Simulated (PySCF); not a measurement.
# Inner-shell spinors of the heavy atoms in `[InH2][CH2]CC`, C₃H₉In

Cartesian coordinates in Å; atom numbers follow the order of the lines, from 1:
```xyz
13

C    -1.336    0.349   -1.033
C    -0.924   -0.279    0.289
C     0.475   -0.881    0.258
In    2.069    0.559   -0.116
H    -0.662    1.180   -1.307
H    -2.356    0.761   -0.996
H    -1.302   -0.388   -1.852
H    -0.990    0.482    1.087
H    -1.663   -1.056    0.561
H     0.548   -1.675   -0.504
H     0.723   -1.365    1.220
H     3.614    0.060   -0.742
H     1.810    2.240    0.262
```

Method: core levels at PBE0/pcJ-1 (dyall-v2z on In), no solvent, finite nuclei, structure from PBE0-D3(BJ)/def2-SVP; PySCF 2.14 with density-fitted X2C routines.

Spinor energies are not binding energies: they lack relaxation and carry the functional's self-interaction error, while the splittings of deep shells compare well with spectra.

(1) List the spinor energies −ε of In4 between 25 eV and 9 keV with their spin–orbit splittings (2c X2C, spin–orbit coupling included (SNSO)).

(2) What binding energies does ΔSCF with one localised hole give?

Results:

(1) 
```
shell  −ε (eV)  splitting (eV)
   2s   4184.8                
2p1/2   3899.4          210.49
2p3/2   3688.9                
   3s    804.1                
3p1/2    688.7           38.46
3p3/2    650.3                
3d3/2    446.8            7.76
3d5/2    439.0                
   4s   125.86                
4p1/2    87.66            6.75
4p3/2    80.90
```

(2) 
| atom | line | binding energy (eV) | −ε less binding energy (eV) | partner line (eV) |
| --- | --- | --- | --- | --- |
| In4 | 3d5/2 | 449.15 | -10.11 | 3d3/2 456.90 |

−ε falls short of the binding energy where the functional's self-interaction lifts the orbital by more than relaxation lowers the ion. The partner line adds the orbital splitting. Absolute values are off by a few eV, shifts between compounds are better.

The PySCF run behind this (13 atoms in its input) took 75 s (wall time) on one thread of Intel Xeon 6975P-C, with a peak memory of 1.5 GiB. The host was shared with other jobs.
